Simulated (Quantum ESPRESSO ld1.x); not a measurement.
Results of a calculation; reference values are marked as such.
Species: No0.9+. Configuration: [Rn] 5f14 7s(up 1, down 0.1) (fractional occupations, a model configuration). Code: ld1.x of Quantum ESPRESSO 7.5. Model: scalar-relativistic Kohn-Sham, LDA (Slater exchange, VWN5 correlation), spin-polarised, spherical densities, point nucleus.

Unscreened Slater integrals over Kohn-Sham orbitals (hartree). They are taken over the spin-up orbitals.

\begin{tabular}{lr}
integral & value \\ \hline
F0(7s,7s) & 0.26667 \\
F0(7s,5f) & 0.33842 \\
G3(7s,5f) & 0.017625 \\
F0(7s,6p) & 0.32699 \\
G1(7s,6p) & 0.036629 \\
F0(5f,5f) & 0.86912 \\
F2(5f,5f) & 0.42425 \\
F4(5f,5f) & 0.27556 \\
F6(5f,5f) & 0.20195 \\
F0(5f,6p) & 0.66066 \\
F2(5f,6p) & 0.27872 \\
G2(5f,6p) & 0.17692 \\
G4(5f,6p) & 0.12993 \\
F0(6p,6p) & 0.57629 \\
F2(6p,6p) & 0.31256 \\
\end{tabular}

The run behind this needed 2.5 s (wall time) on one thread (processor not recorded).
